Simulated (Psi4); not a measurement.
C$_{7}$H$_{15}$S, doublet, geometry from GFN2-xTB, with bond 15-6 at 1.3 times its length. Base run: Psi4 1.11 with TPSS/STO-3G.

Input for Psi4:
```
memory 2 GB

molecule {
0 2
  C     2.53931107    1.23454430   -0.36407275
  C     1.58833213    0.14022730   -0.03151812
  C     1.99857434   -1.26684443   -0.29454751
  S     0.19736028    0.53680713    0.88264592
  C    -1.31331415   -0.14833590   -0.04348136
  C    -1.19778917    0.26936125   -1.49895296
  C    -1.40670294   -1.65735711    0.10896702
  C    -2.49076052    0.53498104    0.63736467
  H     2.11068103    2.20261739   -0.11921912
  H     2.78066924    1.21537122   -1.43071290
  H     3.48301943    1.12487421    0.17881211
  H     3.08135614   -1.36291779   -0.19711890
  H     1.74079591   -1.58560538   -1.31077506
  H     1.52427942   -1.95145380    0.40525969
  H    -2.33145175   -0.17686703   -2.22065371
  H    -1.13801334    1.35256992   -1.58042535
  H    -0.30718246   -0.15828216   -1.95442703
  H    -1.32576456   -1.94058082    1.15635471
  H    -2.36901801   -2.00439566   -0.26661464
  H    -0.62387297   -2.15932212   -0.45245735
  H    -3.42372128    0.23445199    0.16315982
  H    -2.53043025    0.26199482    1.68942820
  H    -2.39662999    1.61619635    0.56795422
}

set basis sto-3g
set reference uks

energy('tpss')
print_variables()
```

Each row names what was changed in the base input (with any setting that the change needs).

| change | ΔE vs base (mEh) | SCF cycles | grid points | basis functions | outcome |
|---|---|---|---|---|---|
| base | 0.000 | 10 | 478618 | 59 | converged |
| d_convergence = 1e-8 | 0.000 | 14 | 478618 | 59 | converged |
| dft_radial_scheme = mura | 0.017 | 10 | 488695 | 59 | converged |
| dft_spherical_points = 434 | -0.006 | 10 | 687305 | 59 | converged |
| e_convergence = 1e-4 | 0.000 | 10 | 478618 | 59 | converged |
| dft_radial_points = 150 | 0.021 | 10 | 948647 | 59 | converged |
| e_convergence = 1e-10 | 0.000 | 12 | 478618 | 59 | converged |
| scf_type = mem_df | 0.000 | 10 | 478618 | 59 | converged |
| basis_guess = sto-3g | 0.000 | 1 | 478618 | 59 | converged |
| cholesky_tolerance = 1e-6 (with scf_type cd) | - | - | - | 59 | too little memory |

Open shells are given as the SCF converged; they aren't shown to be the lowest states, and a large step between rows can be another state.

- cholesky_tolerance = 1e-6 (with scf_type cd): ended with `Fatal Error: Disk algorithm for CD JK not implemented.` This comes from the memory given to this run: Psi4 keeps Cholesky vectors in memory alone, and scf_type cd is a valid setting that works in most runs.
- basis_guess = sto-3g: the guess basis is the run's own basis, so the 1 cycle counts only the final SCF, which starts from a preliminary SCF already converged in STO-3G.
